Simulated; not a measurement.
Gd2+, configuration [Xe] 4f7 5d1. Calculated with a radial shooting solver on a logarithmic mesh with Libxc functionals: scalar-relativistic Kohn-Sham, PBE, spin-polarised, spherical densities, point nucleus; open shells are filled with parallel spins first (spin-orbit coupling, left out, can overturn this in heavy ions).

Radial electron density D(r) = 4 pi r^2 rho(r):

r (bohr),D(r) (e/bohr),spin D(r)
0.002542,17.63,-0.0000226
0.002936,21.62,-0.0000278
0.003418,26.58,-0.0000344
0.003947,32.03,-0.0000418
0.004559,38.19,-0.0000505
0.005307,45.39,-0.0000613
0.006129,52.69,-0.0000734
0.007078,60.21,-0.0000879
0.00824,67.96,-0.000106
0.009517,74.62,-0.000129
0.01108,80.33,-0.000160
0.01279,83.94,-0.000200
0.01478,85.43,-0.000257
0.0172,84.62,-0.000342
0.01987,82.05,-0.000454
0.02294,78.68,-0.000604
0.02671,75.89,-0.000802
0.03085,75.70,-0.00101
0.03562,79.21,-0.00118
0.04147,87.18,-0.00121
0.0479,97.37,-0.000871
0.05576,107.6,0.000303
0.06439,113.1,0.00295
0.07437,111.9,0.00855
0.08658,103.7,0.0209
0.09999,93.22,0.0451
0.1155,85.95,0.0932
0.1344,86.30,0.194
0.1552,93.17,0.374
0.1807,99.84,0.712
0.2087,97.29,1.24
0.2411,83.24,2.04
0.2806,62.05,3.20
0.3241,46.43,4.57
0.3743,41.67,6.05
0.4357,45.81,7.44
0.5032,49.81,8.28
0.5812,47.36,8.45
0.6766,37.88,7.91
0.7814,27.16,6.90
0.9096,18.63,5.58
1.051,14.16,4.33
1.213,11.76,3.20
1.412,9.620,2.21
1.631,7.266,1.51
1.884,4.841,1.03
2.193,2.730,0.682
2.533,1.401,0.456
2.925,0.6529,0.293
3.405,0.2717,0.169
3.933,0.1128,0.0887
4.578,0.04137,0.0376
5.287,0.01397,0.0135
6.106,0.003842,0.00380
7.108,0.0007353,0.000733
8.209,0.0001107,0.000111

D(r) has 4 maxima, at r = 0.0151, 0.0676, 0.188, 0.515 bohr, and minima at 0.0289, 0.124, 0.371 bohr, inside which lie 1.93, 11.17, 29.34 electrons.

Timing: the run behind this needed 0.37 s of wall time on one thread (processor not recorded).
